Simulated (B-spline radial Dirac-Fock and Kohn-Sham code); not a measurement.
## Ac²¹⁺: scattering cross sections and density moments

System: actinium as Ac²¹⁺, configuration [Xe] 4f14.

Level of theory: Dirac-Fock densities; an atomic code on a B-spline grid.

```
Sum of ⟨r⟩                          : 20.72 bohr
Sum of ⟨r²⟩                         : 10.19 bohr²
Sum of ⟨1/r⟩                        : 723.83 per bohr
Langevin diamagnetic susceptibility : -8.07 × 10⁻⁶ cm³/mol
Lamb shielding (α²/3)Σ⟨1/r⟩         : 12850 ppm
```

Coherent scattering is the Thomson cross section weighted by f₀², without anomalous dispersion; incoherent scattering is Klein-Nishina weighted by S. The Lamb formula is the non-relativistic shielding expression. Electron correlation is left out. A dash stands where the photon energy is too low for the impulse approximation behind that column.

```csv
hν (keV),coherent (b),incoherent (b),incoherent per electron (b)
1,3054,–,–
8.0478,2124,5.497,0.0808
10,1836,7.210,0.106
20,925.6,14.00,0.206
30,552.7,18.47,0.272
50,269.3,23.44,0.345
100,88.68,26.38,0.388
1000,1.296,14.15,0.208
```

Incoherent scattering overtakes coherent scattering between 100 and 1000 keV.

Values without a named source are computed, but for edge energies of neutral atoms, which are taken from tables.
